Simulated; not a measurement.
Values are calculated unless marked as measured or tabulated.
Species: the radon ion Rn4+. Configuration: [Hg] 6p2.

Code: a radial shooting solver on a logarithmic mesh with Libxc functionals. Model: scalar-relativistic Kohn-Sham, PBE, spin-polarised, spherical densities, finite nucleus; open shells are filled with parallel spins first (spin-orbit coupling, left out, can overturn this in heavy ions); Fermi nuclear charge, rms radius 5.6915 fm.

Energy parts (hartree):
part                       energy
total                 -23543.6919
kinetic                26978.1086
electron-nucleus      -58920.9535
Hartree                 8817.2212
exchange-correlation    -418.0681

Orbitals (lengths in bohr, moments of r in powers of bohr):
| orbital | occ. | eigenvalue (hartree) | <r> |
|---|---|---|---|
| 1s up | 1 | -3623.348 | 0.01504 |
| 1s down | 1 | -3623.345 | 0.01504 |
| 2s up | 1 | -661.1976 | 0.06326 |
| 2s down | 1 | -661.1967 | 0.06326 |
| 2p up | 3 | -561.1654 | 0.05800 |
| 2p down | 3 | -561.1638 | 0.05800 |
| 3s up | 1 | -163.3868 | 0.1632 |
| 3s down | 1 | -163.3855 | 0.1632 |
| 3p up | 3 | -135.0849 | 0.1660 |
| 3p down | 3 | -135.0835 | 0.1660 |
| 3d up | 5 | -107.9025 | 0.1506 |
| 3d down | 5 | -107.9011 | 0.1506 |
| 4s up | 1 | -40.17836 | 0.3567 |
| 4s down | 1 | -40.17614 | 0.3567 |
| 4p up | 3 | -30.90684 | 0.3816 |
| 4p down | 3 | -30.90448 | 0.3816 |
| 4d up | 5 | -20.70063 | 0.3987 |
| 4d down | 5 | -20.69799 | 0.3987 |
| 4f up | 7 | -9.57721 | 0.4070 |
| 4f down | 7 | -9.57428 | 0.4070 |
| 5s up | 1 | -9.00648 | 0.7686 |
| 5s down | 1 | -9.00003 | 0.7686 |
| 5p up | 3 | -6.29712 | 0.8696 |
| 5p down | 3 | -6.29036 | 0.8689 |
| 5d up | 5 | -3.29161 | 1.068 |
| 5d down | 5 | -3.27710 | 1.062 |
| 6s up | 1 | -2.30201 | 1.747 |
| 6s down | 1 | -2.23876 | 1.738 |
| 6p up | 2 | -1.67504 | 2.084 |
| 6p down | 0 | -1.60385 | 2.089 |
| 7s up | 0 | -0.95397 | 3.515 |
| 5f up | 0 | -0.93023 | 2.083 |
| 5f down | 0 | -0.87392 | 2.067 |

The highest occupied level is 6p up at -45.580 eV. The density falls to 0.001 e/bohr^3 at r = 3.54 bohr. Summed over all electrons, <r^2> = 42.19 bohr^2, which gives a Langevin (diamagnetic) susceptibility term of -33.4 x 10^-6 cm^3/mol. For comparison, the ionisation energy in NIST's Atomic Spectra Database is 53 eV (theoretical). In exact Kohn-Sham theory the highest level is minus the ionisation energy, but local and semilocal functionals leave it too shallow, through self-interaction and a potential that decays too fast; potentials with the right tail come closer. The spin density at the nucleus is -18.33 e/bohr^3 (1s -1.55, 2s 0.53, 3s 0.55, 4s 0.27, 5s 0.90, 6s -19.03). The electron density at the nucleus is 4.094e+06 e/bohr^3 (large components only).

Run time: the run behind this needed 0.4 s on one thread (processor not recorded).
